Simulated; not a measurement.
Relaxations of different proposals for one formula. [TiCl3(OH)]+. Multiplicity 2 throughout.

Atoms are numbered as in this geometry, which each start damages in one way:

```xyz
6

Ti     0.2447    -0.1083    -0.0081
Cl     1.8780     1.0766    -0.6762
Cl     0.9244    -0.9153     1.8416
Cl     0.2897    -1.7816    -1.3208
O     -1.2342     0.6613     0.0446
H     -2.1026     1.0672     0.1190
```
Charge +1, spin multiplicity 2.

Method: PBE/def2-TZVP, unrestricted.

```json
[
 {"": "A", "start": "bond O5-H6 stretched by 0.5 A", "first stationary point": "minimum", "final structure": "same bonds", "point group": "Cs", "ΔE (kcal/mol)": "0.0"},
 {"": "B", "start": "all coordinates scaled by 1.25", "first stationary point": "minimum", "final structure": "same bonds", "point group": "Cs", "ΔE (kcal/mol)": "0.0"},
 {"": "C", "start": "bond Ti1-Cl2 stretched by 0.9 A", "first stationary point": "minimum", "final structure": "same bonds", "point group": "Cs", "ΔE (kcal/mol)": "0.0"},
 {"": "D", "start": "every atom displaced at random, sigma 0.30 A", "first stationary point": "minimum", "final structure": "same bonds", "point group": "Cs", "ΔE (kcal/mol)": "0.0"},
 {"": "E", "start": "every atom displaced at random, sigma 0.20 A", "first stationary point": "minimum", "final structure": "same bonds", "point group": "Cs", "ΔE (kcal/mol)": "0.0"},
 {"": "F", "start": "every atom displaced at random, sigma 0.10 A", "first stationary point": "minimum", "final structure": "same bonds", "point group": "Cs", "ΔE (kcal/mol)": "0.0"},
 {"": "G", "start": "all coordinates scaled by 0.88", "first stationary point": "minimum", "final structure": "same bonds", "point group": "Cs", "ΔE (kcal/mol)": "0.0"}
]
```

ΔE is the electronic energy of the final structure above the lowest one found. Bonds are judged by distance (1.2 times the sum of covalent radii, 1.32 for bridging hydrogen, 1.5 where pieces are held stiffly; atoms across a flat four-ring of two O, N, S or halogen bridges, and doubly bridged s-block atoms, are not joined). A few starts can't show that the lowest structure is among them.
The multiplicity was held at 2; other spin states were not compared, and one may lie lower.
